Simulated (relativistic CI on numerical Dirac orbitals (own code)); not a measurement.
## Level scheme of Cf56+

Computed by Dirac-Coulomb-Breit CI, orbitals from a KLI potential per configuration, model QED (radiative potential, 1s self-energy scaled to tabulated hydrogen-like ionisation energies), unscaled Slater integrals (own radial code, finite nucleus).

CI space (outside the closed core [Ar] 3d10): 4s²4p⁶4d⁶, 4s²4p⁶4d⁵4f, 4s²4p⁵4d⁷, 4s²4p⁴4d⁸, 4s4p⁶4d⁷, 4s4p⁶4d⁶4f, 4p⁶4d⁸, 4s4p⁵4d⁸, 4s²4p⁶4d⁵5s, 4s²4p⁶4d⁵5d, 4s²4p⁴4d⁷5s, 4s²4p⁶4d⁴5s², 4s²4p⁶4d⁵6s, 4s4p⁶4d⁶5s, 4p⁶4d⁷5s, 4s4p⁶4d⁵5s². Levels of other configurations are missing.

The lowest level is 4s²4p⁶4d⁶ ³F4, with 42 % of that term; Hund's rules for 4s²4p⁶4d⁶ give ⁵D with J = 4, of which the calculation keeps J, while another term leads.

```tsv
No.	Configuration	Term	J	E (cm⁻¹)	%	Next component (%)	Landé g
1	4s²4p⁶4d⁶	³F	4	0	42	25 ⁵D	1.217
2	4s²4p⁶4d⁶	³P	2	35260	36	23 ³D	1.233
3	4s²4p⁶4d⁶	³P	0	126606	58	31 ¹S	
4	4s²4p⁶4d⁶	⁵D	3	597902	55	29 ³F	1.311
5	4s²4p⁶4d⁶	⁵D	4	602923	47	23 ³H	1.186
6	4s²4p⁶4d⁶	⁵D	1	619382	41	32 ³P	1.227
7	4s²4p⁶4d⁶	³G	5	645968	63	37 ³H	1.129
8	4s²4p⁶4d⁶	³H	6	649972	64	36 ¹I	1.097
9	4s²4p⁶4d⁶	³F	2	673733	46	27 ³P	1.007
10	4s²4p⁶4d⁶	³D	3	683937	35	24 ³G	1.074
11	4s²4p⁶4d⁶	³P	0	720802	56	38 ¹S	
12	4s²4p⁶4d⁶	³P	1	749125	73	22 ³D	1.271
13	4s²4p⁶4d⁶	¹G	4	753155	49	25 ³F	1.052
14	4s²4p⁶4d⁶	¹D	2	756542	28	25 ³D	1.116
15	4s²4p⁶4d⁶	³F	3	758299	58	37 ¹F	1.055
16	4s²4p⁶4d⁶	⁵D	2	1220510	66	21 ³P	1.419
17	4s²4p⁶4d⁶	⁵D	0	1231422	67	31 ¹S	
18	4s²4p⁶4d⁶	³H	4	1252945	42	33 ³F	1.106
19	4s²4p⁶4d⁶	⁵D	3	1263689	36	18 ³D	1.202
20	4s²4p⁶4d⁶	³H	5	1277975	63	37 ³G	1.087
21	4s²4p⁶4d⁶	¹I	6	1298023	64	36 ³H	1.052
22	4s²4p⁶4d⁶	³F	3	1307354	43	35 ³G	0.989
23	4s²4p⁶4d⁶	³D	1	1308981	51	38 ³P	0.977
24	4s²4p⁶4d⁶	¹G	4	1327128	47	39 ³G	1.041
25	4s²4p⁶4d⁶	³F	2	1330164	36	31 ³P	1.052
26	4s²4p⁶4d⁶	³F	2	1384700	64	21 ³P	0.901
27	4s²4p⁶4d⁶	³F	4	1412628	61	34 ¹G	1.153
28	4s²4p⁶4d⁶	¹D	2	1487957	72	12 ³P	1.037
29	4s²4p⁶4d⁶	¹S	0	1572462	77	21 ³P	
30	4s²4p⁶4d⁶	³P	1	1876662	57	43 ⁵D	1.493
```

Energies count from the lowest computed level.

The mean weight of the leading LS term, summed over parents, in these 30 levels is 53 %, and that of the leading jj configuration (from the same eigenvectors) 99 %, so jj coupling describes them better and the LS labels are nominal.

At this charge energies of transitions that change n are usually good to better than 1 %, and those within a shell (Δn = 0) to a few per cent.

LS names give the leading component of a level, which can be under half, so a name can repeat, a term be missing and a line seem to break the LS rules.

Timing: the calculation behind this needed 2.6 s on one thread (processor not recorded).
